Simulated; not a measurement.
Consider the formal exchange of groups at the Si–C bond: `[SiH3]CS` + `C=CSBO` → `OBS[SiH3]` + `C=CCS`.

Gas-phase electronic energies from the program, PBE0-D4/def2-TZVP geometries. CBS: MP2 limit from def2 TZ/QZ plus the TZ coupled-cluster correction, frozen cores. Each species was taken in one conformer, which may not be the lowest.

```json
{"level": "SCS-MP2/def2-TZVPP", "ΔE (kJ/mol)": "-70.2"}
{"level": "CCSD/def2-TZVPP", "ΔE (kJ/mol)": "-70.9"}
{"level": "SCS-MP2/def2-QZVPP", "ΔE (kJ/mol)": "-70.5"}
{"level": "CCSD/CBS(def2)", "ΔE (kJ/mol)": "-71.1"}
```

**Question.** What does CCSD(T)/CBS give? (Estimate.)

**Answer.** Computed: -70.1 kJ/mol. The listed levels differ from it by -0.1, -0.8, -0.4, -1.0 kJ/mol.

Largest T1 diagnostic among the species: 0.014.

From PBE to PBE0 (25 % exact exchange), in def2-TZVPP and without D4, ΔE moves by −3.2 kJ/mol. In def2-TZVPP, CCSD(T) changes the Hartree–Fock value by +6.2 kJ/mol (the triples alone add +1.0 kJ/mol) and MP2 changes it by +5.3 kJ/mol.

CCSD(T)/CBS has its own doubt, a few kJ/mol and more with outer-core shells, so smaller differences from it don't rank the levels.

Wall-clock times of runs on species here (9 to 10 atoms): PBE0-D4/def2-TZVPP single point (4 runs), 1.9 to 3.3 s each on 2 to 4 threads; PBE0-D4/def2-TZVP vibrational analysis (3 runs), 87 s to 1.9 min each on 2 threads. They ran on Arm Neoverse V1 or Arm Neoverse V2 (where recorded). Some hosts were shared, and the program was a development build.
